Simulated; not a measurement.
Reactions of `C[CH2][SnH2][SiH3]`.

Program: an electronic-structure code. Geometries: PBE0-D4/def2-TZVP. ΔE: electronic, gas phase. CBS: MP2 limit from def2 TZ/QZ plus the TZ coupled-cluster correction, frozen cores. This one scheme is used for every species. DFT in def2-TZVPP. Elements past krypton have def2 core potentials. For Ge, Sn outer-core shells are correlated without core-valence functions, which leaves a few kJ/mol of doubt a bond. Scalar relativity is left out up to krypton. One conformer a species, not always the lowest.

| reaction | CCSD(T)/CBS(def2) (kJ/mol) |
| --- | --- |
| `C[CH2][SnH2][SiH3]` + `OC(F)[SiH3]` → `FC([SiH3])O[SiH3]` + `C[CH2][SnH3]` | ? |
| `C[CH2][SnH2][SiH3]` + `NC(O)O` → `OC(O)N[SiH3]` + `C[CH2][SnH3]` | -6 |
| `C[CH2][SnH2][SiH3]` + `[CH3][AlH2]` → `[CH3][AlH][SiH3]` + `C[CH2][SnH3]` | 25 |
| `C[CH2][SnH2][SiH3]` + `CC[Si]O` → `CC[Si]O[SiH3]` + `C[CH2][SnH3]` | -61 |
| `C[CH2][SnH2][SiH3]` + `[OH][GeH]([F])[F]` → `CC[O][GeH]([F])[F]` + `[SiH3][SnH3]` | ? |
| `C[CH2][SnH2][SiH3]` + `[F][AlH][SH]` → `C[S][AlH][F]` + `[CH3][SnH2][SiH3]` | ? |
| `C[CH2][SnH2][SiH3]` + `OP[SiH3]` → `OP([SiH3])[SiH3]` + `C[CH2][SnH3]` | 13 |
| `C[CH2][SnH2][SiH3]` + H₂ → `[SiH3][SnH3]` + ethane | -39 |
| `C[CH2][SnH2][SiH3]` + `CC#CS` → `CC#CS[SiH3]` + `C[CH2][SnH3]` | -28 |
| `C[CH2][SnH2][SiH3]` + H₂S → `CCS` + `[SiH3][SnH3]` | 29 |

Problem. Fill in the missing values. (Estimate.)

Solution. Computed: `C[CH2][SnH2][SiH3]` + `OC(F)[SiH3]` → `FC([SiH3])O[SiH3]` + `C[CH2][SnH3]`: -49.6 kJ/mol; `C[CH2][SnH2][SiH3]` + `[OH][GeH]([F])[F]` → `CC[O][GeH]([F])[F]` + `[SiH3][SnH3]`: +68.5 kJ/mol; `C[CH2][SnH2][SiH3]` + `[F][AlH][SH]` → `C[S][AlH][F]` + `[CH3][SnH2][SiH3]`: +10.9 kJ/mol.

Largest T1 diagnostic: 0.014, for `OP([SiH3])[SiH3]`.

Wall times of runs on species here (2 to 14 atoms): PBE0-D4/def2-TZVPP single point (24 runs), 0.05 to 17 s each on 2 to 4 threads, plus one NVIDIA H100 GPU for 2 of the runs; PBE0-D4/def2-TZVP vibrational analysis (19 runs), 0.15 s to 2.6 min each on 2 to 4 threads, plus one NVIDIA H100 GPU for one of the runs. They ran on various AMD EPYC, Arm Neoverse and Intel Xeon processors (where recorded). Some hosts and some GPUs were shared, and the program was a development build.
